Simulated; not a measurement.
W IV, 71 electrons, occupied as [Kr] 4d10 4f14 5s2 5p4 5d3 6p2 (not the ground configuration). Method: Dirac Kohn-Sham, SOGGA, spin-unpolarised, spherical densities, finite nucleus; open shells fill j = l - 1/2 first; Fermi nuclear charge, rms radius 5.3658 fm; computed with a radial shooting solver on a logarithmic mesh with Libxc functionals.

X-ray form factor f0, the Fourier transform of the density (f0(0) = 71):

| sin(theta)/lambda (1/angstrom) | f0 (electrons) |
|---|---|
| 0.05 | 70.164 |
| 0.1 | 67.942 |
| 0.15 | 64.954 |
| 0.2 | 61.720 |
| 0.25 | 58.489 |
| 0.3 | 55.328 |
| 0.4 | 49.291 |
| 0.5 | 43.809 |
| 0.6 | 39.017 |
| 0.8 | 31.306 |
| 1 | 25.570 |
| 1.25 | 20.622 |
| 1.5 | 17.505 |
| 2 | 13.863 |

The calculation behind this took 0.28 s of wall time on one thread (processor not recorded).
